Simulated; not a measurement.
input.yaml

```yaml
crystal:
  periodic: [false, false, false]
  atoms:
    - { symbol: Sn, position_ang: [0.0, 0.0, 0.0] }
    - { symbol: H, position_ang: [0.0, 0.0, 2.09] }
    - { symbol: H, position_ang: [1.6408, 0.0, -0.5794] }
    - { symbol: H, position_ang: [-0.8195, 1.4198, -0.5794] }
    - { symbol: H, position_ang: [-0.8195, -1.4198, -0.5794] }
    - { symbol: S, position_ang: [-2.6002, 0.0, 0.864] }
    - { symbol: H, position_ang: [-3.3558, -0.8728, 0.072] }
    - { symbol: H, position_ang: [-1.0314, 0.0, 2.1012] }
basis:
  gaussian: { orbitals: def2-SVP }
hamiltonian:
  xc: pbe
  dispersion: d4
relax:
  f_tol: 0.15
  max_steps: 25
  restrain:
    - { distance: [0, 5], at: 3.64, k: 30.0 }
    - { distance: [7, 1], at: 1.86, k: 30.0 }
    - { distance: [0, 1], at: 1.74, k: 30.0 }
    - { distance: [7, 5], at: 1.4, k: 30.0 }
```

Command:

```bash
$ dft run input.yaml --threads 1 --pin off --max-ram 2048MiB --backend cpu --events-out ev --progress --plain --runs-dir out
```

Hardware: 1 thread of Arm Neoverse V2 (shared host).

**Question.** Roughly how long does this run take, and how much memory?

**Answer.** 22 s, with a peak of 0.13 GiB, for 13 ionic steps.
